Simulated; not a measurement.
def2 core potentials replace the inner electrons of Sn.

The numbers are results of frozen-core CCSD(T)/def2-SVP // PBE0-D3(BJ)/def2-SVP, not measurements.

Input:
```yaml
crystal:
  periodic: [false, false, false]
  atoms:
    - { symbol: Sn, position_ang: [0.753496, 0.199122, -0.011948] }
    - { symbol: Sn, position_ang: [0.339178, -2.919717, -2.169631] }
    - { symbol: Sn, position_ang: [-2.004215, 0.046422, -2.639314] }
    - { symbol: Sn, position_ang: [-2.24154, -2.089792, 0.502872] }
    - { symbol: S, position_ang: [2.02305, -1.55421, -1.104141] }
    - { symbol: S, position_ang: [-0.448471, 1.57605, -1.604273] }
    - { symbol: S, position_ang: [-0.713862, -0.666214, 1.711708] }
    - { symbol: S, position_ang: [-3.60332, -0.84166, -1.059154] }
    - { symbol: S, position_ang: [-1.134042, -3.95957, -0.560116] }
    - { symbol: S, position_ang: [-0.876314, -1.70401, -3.869875] }
    - { symbol: H, position_ang: [1.157719, -4.184942, -2.969606] }
    - { symbol: H, position_ang: [-2.896454, 0.943208, -3.783994] }
    - { symbol: H, position_ang: [-3.31327, -2.756708, 1.650577] }
    - { symbol: C, position_ang: [2.137433, 1.500801, 1.019929] }
    - { symbol: C, position_ang: [1.377142, 2.572806, 1.710887] }
    - { symbol: C, position_ang: [1.057806, 2.570031, 3.009181] }
    - { symbol: H, position_ang: [2.825237, 1.879465, 0.249156] }
    - { symbol: H, position_ang: [2.691566, 0.849472, 1.712552] }
    - { symbol: H, position_ang: [1.027734, 3.400515, 1.081257] }
    - { symbol: H, position_ang: [1.370527, 1.759264, 3.675481] }
    - { symbol: H, position_ang: [0.470396, 3.379363, 3.448849] }
basis:
  gaussian: { orbitals: def2-SVP }
correlation:
  method: ccsd_t
```

Output:

```
Functional definition: HF
3168 factors; integrals over basis functions are off by at most 1.2e-3 eV
mean field evaluation 1: about -91323.4403 eV, gradient 4.3e1 eV
mean field evaluation 2: about -91323.4951 eV, gradient 4.3e1 eV
mean field evaluation 4: about -91329.7172 eV, gradient 5.0e0 eV
mean field evaluation 8: about -91329.8400 eV, gradient 1.0e-1 eV
mean field evaluation 16: about -91328.0312 eV, gradient 2.4e1 eV
mean field -91329.84008494 eV, -3356.3097175326 hartree, gradient 2.7e-6 eV, S^2 0.000000; 0 other end points of the search recorded, 0 dependent functions left out
49 core orbitals not correlated
reference -91329.84008494 eV, -3356.3097175326 hartree; 56, 56 occupied and 189, 189 virtual orbitals, 3168 factors
second order -43.16842831 eV of doubles, -0.00000000 eV of singles
cycle   1  -44.79973301 eV  change    -1.6e0 eV  update   1.8e-1
cycle   2  -46.08036613 eV  change    -1.3e0 eV  update   5.4e-2
cycle   3  -46.37472202 eV  change   -2.9e-1 eV  update   2.8e-2
cycle   4  -46.36319877 eV  change    1.2e-2 eV  update   6.4e-3
cycle   5  -46.36119896 eV  change    2.0e-3 eV  update   2.6e-3
cycle   6  -46.36120582 eV  change   -6.9e-6 eV  update   8.3e-4
cycle   7  -46.36085559 eV  change    3.5e-4 eV  update   3.0e-4
cycle   8  -46.36087523 eV  change   -2.0e-5 eV  update   1.0e-4
perturbative correction -1.93829868 eV, -0.0712311626 hartree
Total energy: -91378.13925886 eV, -3358.0846794355 hartree
```

Cost: about 2.9 core-hours (a rough figure).
